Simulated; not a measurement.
`N[SiH](Cl)CCl` + H₂O → `O[SiH](Cl)CCl` + NH₃  (formal hydrolysis of the Si–N bond)

Gas-phase electronic energies from the program, PBE0-D4/def2-TZVP geometries. CCSD(T)/CBS adds triple-zeta CCSD(T) − MP2 to the extrapolated MP2 energy (def2 sets, frozen cores). This one scheme is used for every species. Functionals use def2-TZVPP. B3LYP here is the variant with VWN-RPA as its local correlation; programs differ in this. Each species was taken in one conformer, which may not be the lowest.

```
             level  ΔE (kJ/mol)  difference from CCSD(T)/CBS
         r2SCAN-D4        -43.3                         -4.2
           PBE0-D4        -37.8                          1.3
           ωB97M-V        -41.3                         -2.2
            B2PLYP        -43.7                         -4.6
               PBE        -40.2                         -1.1
            r2SCAN        -43.9                         -4.8
             B3LYP        -44.4                         -5.3
SCS-MP2/def2-TZVPP        -42.3                         -3.2
     HF/def2-QZVPP        -47.7                         -8.6
     MP2/CBS(def2)        -37.9                          1.2
       CCSD(T)/CBS        -39.1                            0
```

Largest T1 diagnostic among the species: 0.010.

In def2-TZVPP, CCSD(T) changes the Hartree–Fock value by +6.2 kJ/mol (the triples alone add +0.5 kJ/mol) and MP2 changes it by +7.4 kJ/mol. The D4 term adds +3.4 kJ/mol with B3LYP and +1.9 kJ/mol with PBE0; it sums over pairs of atoms, weighted by their polarisabilities, and B3LYP, whose exchange is more repulsive, gets the larger term.

CCSD(T)/CBS has its own doubt, a few kJ/mol and more with outer-core shells, so smaller differences from it don't rank the levels.

Wall-clock times of runs on species here (3 to 10 atoms): B97M-V/def2-TZVPP single point (3 runs), 0.55 to 10 s each on 2 to 4 threads; CCSD(T)/def2-QZVPP single point (2 runs), 1.4 to 10 s each on 2 threads; PBE0-D4/def2-TZVP vibrational analysis (3 runs), 0.8 s to 2.5 min each on 2 to 4 threads; CCSD(T)/def2-TZVPP single point (4 runs), 0.3 s to 3.4 min each on 2 to 4 threads. They ran on various AMD EPYC and Arm Neoverse processors (where recorded). Some hosts were shared, so the times are rough. The program was a development build.
